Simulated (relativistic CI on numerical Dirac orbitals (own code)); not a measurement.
Forbidden transitions in Fr⁵⁷⁺

Method of calculation: Dirac-Coulomb-Breit CI, orbitals from a KLI potential per configuration, model QED, unscaled Slater integrals (own radial code, finite nucleus).

Configurations in the expansion (outside the closed core [Ar]): 3d10 4s2, 3d10 4s 4p, 3d10 4p2, 3d10 4s 4d, 3d10 4s 4f, 3d10 4d2, 3d10 4p 4d, 3d10 4f2, 3d10 4p 4f, 3d10 4d 4f, 3d10 4s 5s, 3d10 4s 5p, 3d10 4s 5d, 3d10 4s 5f, 3d10 4s 5g, 3d10 4s 6s, 3d10 4s 6p, 3d10 4s 6d, 3d10 4s 6f, 3d9 4s2 4p, 3d10 4s 7s, 3d9 4s2 4d, 3d9 4s2 4f, 3d9 4s2 5s, 3d9 4s2 5p, 3d9 4s2 5d. Double excitations out of closed p, d and f shells are left out; levels of such configurations are missing from the list, as are those of other unlisted configurations, and high levels can miss mixing partners. These lack a partner that the ground configuration has and come out too high: 3d9 4s2 4p, 3d9 4s2 4d, 3d9 4s2 4f, 3d9 4s2 5s, 3d9 4s2 5p.

| λ vac (Å) | Lower | Upper | Type | A (s⁻¹) | log gf |
| --- | --- | --- | --- | --- | --- |
| 4.0214 | 3d10 4s2 1S_0 [1] | 3d9 4s2 4d 3D_2 [146] | E2 | 2.35e+10 | -3.55 |
| 4.2150 | 3d10 4s2 1S_0 [1] | 3d9 4s2 4d 1D_2 [138] | E2 | 8.39e+10 | -2.95 |
| 5.0031 | 3d10 4s 4p 3P°_2 [5] | 3d9 4s2 4p 3D°_2 [130] | E2 | 1.30e+10 | -3.61 |
| 5.0091 | 3d10 4s 4f 3F°_4 [21] | 3d9 4s2 4f 3G°_4 [167] | E2 | 1.01e+10 | -3.47 |
| 5.0099 | 3d10 4s 4p 3P°_2 [5] | 3d9 4s2 4p 3F°_3 [129] | E2 | 7.57e+09 | -3.70 |
| 5.0105 | 3d10 4s 4d 3D_3 [11] | 3d9 4s2 4d 3D_2 [146] | E2 | 1.48e+10 | -3.56 |
| 5.0124 | 3d10 4s 4f 3F°_4 [21] | 3d9 4s2 4f 3F°_3 [166] | E2 | 1.36e+10 | -3.44 |
| 5.0158 | 3d10 4s 4p 3P°_0 [2] | 3d9 4s2 4p 3F°_2 [119] | E2 | 7.46e+09 | -3.85 |
| 5.0208 | 3d10 4s 4f 1F°_3 [22] | 3d9 4s2 4f 3G°_4 [167] | E2 | 8.29e+09 | -3.55 |
| 5.0224 | 3d10 4s 4d 3D_3 [11] | 3d9 4s2 4d 3P_1 [144] | E2 | 1.71e+10 | -3.71 |
| 5.0270 | 3d10 4s 4f 3F°_2 [19] | 3d9 4s2 4f 3H°_4 [161] | E2 | 1.16e+10 | -3.40 |
| 5.0278 | 3d10 4s 4f 3F°_4 [21] | 3d9 4s2 4f 3P°_2 [164] | E2 | 1.56e+10 | -3.53 |
| 5.0328 | 3d10 4s 4f 1F°_3 [22] | 3d9 4s2 4f 3H°_5 [165] | E2 | 1.20e+10 | -3.30 |
| 5.0359 | 3d10 4s 4p 3P°_1 [3] | 3d9 4s2 4p 3F°_2 [119] | E2 | 1.11e+10 | -3.68 |
| 5.0544 | 3d10 4s 4p 1P°_1 [6] | 3d9 4s2 4p 3F°_3 [129] | E2 | 1.08e+10 | -3.54 |
| 5.3090 | 3d10 4s 4p 3P°_2 [5] | 3d9 4s2 4p 3D°_3 [124] | E2 | 1.03e+10 | -3.52 |
| 5.3180 | 3d10 4s 4f 3F°_4 [21] | 3d9 4s2 4f 3G°_5 [158] | E2 | 1.18e+10 | -3.26 |
| 5.3221 | 3d10 4s 4f 3F°_4 [21] | 3d9 4s2 4f 3F°_4 [157] | E2 | 7.78e+09 | -3.53 |
| 5.3234 | 3d10 4s 4p 3P°_2 [5] | 3d9 4s2 4p 3F°_4 [121] | E2 | 1.70e+10 | -3.19 |
| 5.3249 | 3d10 4s 4p 3P°_0 [2] | 3d9 4s2 4p 3P°_2 [109] | E2 | 1.02e+10 | -3.66 |
| 5.3292 | 3d10 4s 4f 1F°_3 [22] | 3d9 4s2 4f 1F°_3 [159] | E2 | 1.18e+10 | -3.45 |
| 5.3304 | 3d10 4s 4d 3D_3 [11] | 3d9 4s2 4d 3G_5 [136] | E2 | 1.72e+10 | -3.09 |
| 5.3328 | 3d10 4s 4f 3F°_2 [19] | 3d9 4s2 4f 3D°_2 [152] | E2 | 1.29e+10 | -3.56 |
| 5.3354 | 3d10 4s 4f 1F°_3 [22] | 3d9 4s2 4f 3F°_4 [157] | E2 | 8.79e+09 | -3.47 |
| 5.3390 | 3d10 4s 4f 3F°_3 [20] | 3d9 4s2 4f 3H°_5 [151] | E2 | 1.59e+10 | -3.13 |
| 5.3396 | 3d10 4s 4f 3F°_4 [21] | 3d9 4s2 4f 3H°_6 [155] | E2 | 1.65e+10 | -3.04 |
| 5.3454 | 3d10 4s 4p 3P°_1 [3] | 3d9 4s2 4p 3F°_3 [110] | E2 | 1.66e+10 | -3.30 |
| 5.3476 | 3d10 4s 4p 3P°_1 [3] | 3d9 4s2 4p 3P°_2 [109] | E2 | 6.74e+09 | -3.84 |
| 5.3590 | 3d10 4s 4p 1P°_1 [6] | 3d9 4s2 4p 3D°_3 [124] | E2 | 6.60e+09 | -3.70 |
| 5.3673 | 3d10 4s 4p 1P°_1 [6] | 3d9 4s2 4p 1D°_2 [122] | E2 | 1.16e+10 | -3.60 |

Terms are leading LS components. Brackets give the number of a level in order of energy, since labels repeat. The list gives strong lines, with weight on those to low levels, among the lowest 168 of 202 levels, so that lines to higher ones, which can be the strongest, are missing. Levels whose partners in the same complex of configurations lie outside the list can be far off, and so can their lines. Rates are taken at the computed energies, electric ones in the length gauge.

At this charge energies of transitions that change n are usually good to better than 1 %, and those within a shell (Δn = 0) to a few per cent.

LS names give the leading component of a level, which can be under half, so a name can repeat, a term be missing and a line seem to break the LS rules.

Run time: the run behind this took 1.9 s of wall time on one thread of Intel Xeon Platinum 8375C (Ice Lake). The host was shared, so the time is rough.
